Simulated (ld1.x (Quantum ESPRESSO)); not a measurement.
## LDA (PZ) TM dataset for Nb (Z = 41), scalar-relativistic all-electron reference.

Nb (Z = 41), norm-conserving Troullier–Martins (Kleinman–Bylander form), made with ld1.x (Quantum ESPRESSO) 7.5 (LDA (PZ), scalar-relativistic). Core [Kr], reference 4d4 5s0 5p0 (charge +1). Waves: 5p (bound, empty): rc 1.25 bohr; 4d (bound): rc 1.55 bohr; 5s (bound, empty): rc 2.35 bohr. Local part: the s channel. Core correction: a·sin(br)/r model core, default radius (core density twice the valence density).

All-electron outer shells of the reference configuration (LDA (PZ), scalar-relativistic, ld1.x):

```csv
shell,level (eV),outermost node (bohr),outermost maximum (bohr)
4p,-41.14,0.54,1.12
5s,-9.73,1.40,2.89
4d,-9.55,0.55,1.51
5p,-5.92,1.61,3.62
```

**Question.** Does the generator finish with these settings?

**Answer.** Yes, a potential is produced.

**Question.** Estimate the cutoffs (Ry, on a coarse ladder) from which the occupation-weighted sum of valence levels, in a spherical-Bessel basis at the reference potential, stays within 10 and 1 mRy of its value at 400 Ry.

**Answer.** 40 Ry and 50 Ry.

**Question.** Does the potential have ghost states?

**Answer.** Ghost state, extra bound levels that the all-electron valence spectrum of the same l lacks: p at -17.1 eV. A true bound ghost makes a file unfit for plane-wave use. The logarithmic derivative shows an extra or strongly shifted pseudo pole above the reference energy (s near 1.27 Ry).

Its largest configuration-test error is -689 meV (4d2 5s0 5p0). 1 of 9 tests not solved or not reliable. Not counted: 4d3 5s1 5p1 (solver errors, printed error -2.3 eV).

The calculation behind this needed 3.1 s of wall time on one thread (processor not recorded).
